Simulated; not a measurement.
Program: an electronic-structure code.

Input file:

```yaml
crystal:
  periodic: [false, false, false]
  atoms:
    - { symbol: Si, position_ang: [0.4587, 0.1084, -0.2386] }
    - { symbol: "N", position_ang: [-1.4873, -0.6398, 0.1424] }
    - { symbol: O, position_ang: [0.4322, -0.5972, -1.7057] }
    - { symbol: O, position_ang: [1.6899, -0.6415, 0.5039] }
    - { symbol: O, position_ang: [0.5123, 1.6933, -0.5685] }
    - { symbol: H, position_ang: [-1.1874, 0.0236, 1.2606] }
    - { symbol: F, position_ang: [-0.1897, 0.6162, 1.5915] }
    - { symbol: H, position_ang: [-2.1895, -0.2812, -0.48] }
    - { symbol: H, position_ang: [-1.5315, -1.6433, 0.1843] }
    - { symbol: H, position_ang: [1.2026, -0.5109, -2.2602] }
    - { symbol: H, position_ang: [1.8624, -0.4426, 1.4206] }
    - { symbol: H, position_ang: [0.4273, 2.3149, 0.1498] }
magnetization:
  spin_polarized: true
basis:
  gaussian: { orbitals: STO-3G }
hamiltonian:
  xc: pbe
md:
  timestep: 10.0
  n_steps: 25
  ensemble: nve
  temperature: 1000.0
  initial_velocities: maxwell_boltzmann
  seed: 25232
```

Run as:

```bash
$ dft run input.yaml --threads 1 --pin off --max-ram 2048MiB --backend cpu --events-out ev --progress --plain --runs-dir out
```

Task: What happens when this is run, and what is wrong with the input?

Result: The time step is many times too long. The program accepted the input, but its numbers aren't properties of this system. The calculation hadn't finished when its time ran out.

```
md step     0: t =     0.00 fs  T =  1000.0 K  F+E_penalty+E_count = -18070.84275784 eV  E_kin = 1.292600 eV  conserved = -18069.55015785 eV  (26 SCF iters)
md step     1: t =    10.00 fs  T =  9741.3 K  F+E_penalty+E_count = -18045.25066851 eV  E_kin = 12.591559 eV  conserved = -18032.65910972 eV  (297 SCF iters)
md step     2: t =    20.00 fs  T = 19131.8 K  F+E_penalty+E_count = -18041.11510083 eV  E_kin = 24.729783 eV  conserved = -18016.38531750 eV  (171 SCF iters)
md step     3: t =    30.00 fs  T = 19462.5 K  F+E_penalty+E_count = -18041.47593732 eV  E_kin = 25.157170 eV  conserved = -18016.36985678 eV  (1330 SCF iters)
md step     4: t =    40.00 fs  T = 20768.0 K  F+E_penalty+E_count = -18043.27305708 eV  E_kin = 26.844721 eV  conserved = -18016.47942613 eV  (104 SCF iters)
md step     5: t =    50.00 fs  T = 20553.0 K  F+E_penalty+E_count = -18042.67641564 eV  E_kin = 26.566796 eV  conserved = -18016.16070945 eV  (116 SCF iters)
Error: SIGTERM received: run cancelled behind 486 evaluations of the mean field
```

Timing: the PBE/STO-3G dynamics run behind this (12 atoms in its input) was stopped at its time limit after 90 s of wall time on one thread of Arm Neoverse V1, with a peak memory of 0.12 GiB. The host was shared with other jobs. The program was a development build.
